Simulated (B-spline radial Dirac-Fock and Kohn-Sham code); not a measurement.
Subshell cross sections of Dy⁴⁺, photon energy 6490 eV

System: the Dy⁴⁺ ion, 1s2 2s2 2p6 3s2 3p6 3d10 4s2 4p6 4d10 4f8 5s2 5p6.

Input of the calculation (task.json; shells as n, l, electrons):

```json
{"items": [{
  "Z": 66,
  "q": 4,
  "cfg": [[1, 0, 2], [2, 0, 2], [2, 1, 6], [3, 0, 2], [3, 1, 6], [3, 2, 10], [4, 0, 2], [4, 1, 6], [4, 2, 10], [4, 3, 8], [5, 0, 2], [5, 1, 6]],
  "A": 164,
  "rrms": 5.2218,
  "do": ["binding", "quiet", "photo"],
  "hv": [45.3, 164.0, 274.0, 289.0, 663.0, 2000.0, 5240.0, 5940.0, 6490.0, 6540.0, 7280.0, 8040.0, 8070.0, 8570.0, 9060.0, 17000.0, 31200.0, 44100.0, 97000.0, 110000.0, 114000.0, 120000.0, 141000.0]
}]}
```

Launch: `python xray_run.py task.json out`

Level of theory: a relativistic central-field model (Hartree-Slater potential of the initial state, Latter tail, multipole expansion of the photon field, Dirac-Fock thresholds); a radial B-spline solver. The asymmetry parameter β is from the dipole term alone. Kinetic energies are from the vacuum level. Open shells are spread statistically over j, without multiplet splitting.

The last column is dσ/dΩ = σ/(4π) · [1 − (β/2) P₂(cos θ)] at θ = 90° from the beam of unpolarised light.

```tsv
subshell	electrons	binding (eV)	kinetic (eV)	σ (kb)	β	dσ/dΩ (kb/sr)
3s	2	2114.3	4375.7	6.46	1.97	0.767
3p1/2	2	1909.7	4580.3	7.77	1.58	0.862
3p3/2	4	1742.9	4747.1	13.9	1.66	1.57
3d3/2	4	1395.6	5094.4	6.84	1.19	0.706
3d5/2	6	1360.1	5129.9	9.29	1.11	0.945
4s	2	484.2	6005.8	1.64	1.97	0.195
4p1/2	2	402.1	6087.9	1.72	1.59	0.191
4p3/2	4	364.7	6125.3	3.02	1.68	0.341
4d3/2	4	228.2	6261.8	1.28	1.17	0.132
4d5/2	6	221.5	6268.5	1.73	1.08	0.175
4f5/2	3.43	63.23	6426.8	0.0461	0.70	0.00431
4f7/2	4.57	62.21	6427.8	0.0574	0.68	0.00535
5s	2	106.0	6384.0	0.308	1.97	0.0366
5p1/2	2	79.45	6410.5	0.274	1.59	0.0304
5p3/2	4	73.71	6416.3	0.470	1.68	0.0531
```

Branching ratios of the spin-orbit partners (statistical value in brackets): 3p 1.79 (2.00), 3d 1.36 (1.50), 4p 1.75 (2.00), 4d 1.35 (1.50), 4f 1.25 (1.33), 5p 1.72 (2.00).

Run: 9.8 s of CPU time on 1 thread of Neoverse-N1 (shared host), peak memory 0.39 GiB.
